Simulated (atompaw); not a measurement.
## PBE PAW (atompaw) dataset for Sc (Z = 21), scalar-relativistic all-electron reference.

Input for atompaw 4.2.0.5:

```
Sc 21
GGA-PBE scalarrelativistic loggrid 1500 logderivrange -5 5 251
4 4 3 0 0 0
4 0 1
4 1 0
3 2 1
0 0 0
c
c
c
v
c
v
v
v
2
2.45 2.20 2.35 1.45
y
-0.15
n
n
y
-0.05
n
modrrkj vanderbiltortho gaussian
bessel
2.45
2.45
1.95
2.25
2.45
2.45
PWSCFOUT
UPFDX 0.0125d0 UPFXMIN -7.d0 UPFZMESH 21.d0
END
```

Command:

```bash
atompaw < Sc.input > Sc.log
```

Output (summary file):

```
Completed calculations for Sc (AE)

 Exchange-correlation type: GGA, Perdew-Burke-Ernzerhof

 Radial integration grid is logarithmic
 r0 =   3.8866614E-04 h =   8.1619889E-03   n =      1500 rmax =   8.0000000E+01

 Scalar relativistic calculation

 AEatom converged in  27 iterations
   nz     =  21.00
   delta  =       3.815021921162E-17

 All Electron Orbital energies:
  n  l      occupancy      energy
  1  0      2.0000000E+00 -3.2371689E+02
  2  0      2.0000000E+00 -3.5377426E+01
  3  0      2.0000000E+00 -4.5596435E+00
  4  0      1.0000000E+00 -7.1497685E-01
  2  1      6.0000000E+00 -2.9052198E+01
  3  1      6.0000000E+00 -2.9855509E+00
  4  1      0.0000000E+00 -4.6455067E-01
  3  2      1.0000000E+00 -7.3260225E-01

 Total energy
   Total                    :    -1527.60589715072661

 ---
 Completed calculations for Sc (SC)

 Exchange-correlation type: GGA, Perdew-Burke-Ernzerhof

 Radial integration grid is logarithmic
 r0 =   3.8866614E-04 h =   8.1619889E-03   n =      1500 rmax =   8.0000000E+01

 Scalar relativistic calculation

 SCatom converged in   1 iterations
   nz     =  21.00
   delta  =       6.233994280614E-17

 Valence Electron Orbital energies:
  n  l      occupancy      energy
   4  0      1.0000000E+00 -7.1497685E-01
   3  1      6.0000000E+00 -2.9855509E+00
   4  1      0.0000000E+00 -4.6455067E-01
   3  2      1.0000000E+00 -7.3260225E-01

 Total energy
   Total                    :    -1527.60589715318883
   Valence                  :     -124.52217492777146

 PAW parameters:
       lmax =            2
         rc =    2.4515088965935976
        irc =         1073
   rc_shape =    2.2046750059294316
    rc_vloc =    2.3534613580602683
    rc_core =    1.4538680930695584
   Vloc: truncated form - Vps(r)=A.sin(qr)/r for r<rc
   Projector type: modified RKKJ projectors + Vanderbilt ortho.
   Gaussian compensation charge shape with gausstol =   1.0000E-04

 Number of basis functions     6
 No.   n  nodes  l      Energy         Cp coeff         Occ
  1    4    3    0   -0.7149768E+00 -0.7294811E+01  0.1000000E+01
  2  999    4    0   -0.1500000E+00  0.1514989E+01  0.0000000E+00
  3    3    1    1   -0.2985551E+01  0.3066820E+01  0.6000000E+01
  4    4    2    1   -0.4645507E+00  0.1167073E+03  0.0000000E+00
  5    3    0    2   -0.7326022E+00  0.1761226E+02  0.1000000E+01
  6  999    1    2   -0.5000000E-01  0.1290702E+01  0.0000000E+00

 Eigenvalues of overlap operator (in the basis of projectors):
    1        3.92545991E-02
    2        1.02773650E+00
    3        2.22757967E+00
    4        8.44749856E+00
    5        5.86470741E+01
    6        1.35002646E+02

 Orbital leakage outside PAW augmentation regions
   orb  is_core?  %out_of_sphere
   1 0    T           0.00
   2 0    T           0.00
   3 0    T           0.54
   4 0    F          78.72
   2 1    T           0.00
   3 1    F           1.65
   4 1    F          90.18
   3 2    F          18.25

 Summary of PAW energies
   Total valence energy     :   -124.52209009206410
   Smooth energy            :     33.96262116106873
   One center               :   -158.48471125313284
   Smooth kinetic           :     13.63901591502757
   Vloc energy              :     10.36145633087887
   Smooth exch-corr         :     -6.55987120493579
   One-center xc            :    -70.87761718277939
```

Note: ghost state, extra bound levels that the all-electron valence spectrum of the same l lacks: s at -100.6 eV. A true bound ghost makes a file unfit for plane-wave use.

The run took about 2.3 s on one core of a shared server CPU.
